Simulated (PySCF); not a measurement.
Here is a job for PySCF.
```python
from pyscf import gto, scf, dft

mol = gto.Mole()
mol.atom = '''
    C    -0.623510   -0.007488   -0.072453
    N     0.668568   -0.092071   -0.008296
    H    -1.271224   -0.628799   -0.519964
    H    -1.045416    1.286122   -0.399309
    H    -1.195447    0.397061    1.098905
    H     1.018969   -0.959522   -0.380326
    H     1.185702    0.772164    0.404993
'''
mol.basis = '6-31g'
mol.charge = 1
mol.spin = 1
mol.verbose = 4
mol.build()

mf = dft.UKS(mol)
mf.xc = 'pbe'
mf.kernel()
g = mf.nuc_grad_method()
grad = g.kernel()
```

Problem. What does this run give for the HOMO energy, <S^2>, number of basis functions, total energy, Mulliken (on the basis functions themselves) charges in atom order?

Solution. 
- HOMO energy: -12.91 eV
- <S^2>: 0.757
- number of basis functions: 28
- total energy: -95.3127 Eh
- Mulliken (on the basis functions themselves) charges in atom order: C1 -0.31, N2 -0.45, H3 0.30, H4 0.28, H5 0.30, H6 0.43, H7 0.45

These values belong to the state on which the SCF converged, which isn't shown to be the lowest.
